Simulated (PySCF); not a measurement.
Isomers of C5H5F3S, one GFN2-xTB conformer each. Single-point energies are computed at PBE0/pcSseg-1 (PySCF, gas phase, no added dispersion term), electronic only.

Question: Rank them by PBE0/pcSseg-1 energy, lowest first (kJ/mol).
A. `[CH2:1]=[CH:2]/[CH:3]=[CH:4]/[S:5][C:6]([F:7])([F:8])[F:9]` with C1–C2–C3–C4 180°, C3–C4–S5–C6 -6°
B. `[CH:1]#[C:2][C@@H:3]([F:4])[C:5]([F:6])([F:7])[CH2:8][SH:9]` with C2–C3–C5–F6 -178°, C3–C5–C8–S9 58°, C5–C8–S9–H 64°

Answer: A (0.0), B (106.9).

As drawn, the lower has a C=C bond outside aromatic rings, which the higher lacks; the higher has a C≡C bond and an S–H bond, which the lower lacks. GFN2-xTB itself gives, in the same order: 0.0, 54.1. Both levels put the same isomer lowest.

Q: Which frontier levels, dipoles and rotational constants go with these structures?

A: 
```json
{"SMILES": "C=C/C=C/SC(F)(F)F", "HOMO (eV, PBE0/pcSseg-1)": "-6.58", "LUMO (eV)": "-1.15", "dipole (D)": "1.67", "A, B, C (MHz)": "2666, 768.1, 665.2"}
{"SMILES": "C#C[C@@H](F)C(F)(F)CS", "HOMO (eV, PBE0/pcSseg-1)": "-7.53", "LUMO (eV)": "-0.19", "dipole (D)": "2.42", "A, B, C (MHz)": "1649, 1121, 889.6"}
```

Run times: of two timed runs behind this (PBE0/pcSseg-1 NMR shielding; inputs of 14 atoms), the shorter needed 21 s of wall time and the longer 60 s, on one thread of AMD EPYC 9R45 or Arm Neoverse N1. The hosts were shared with other jobs, which can slow a run.
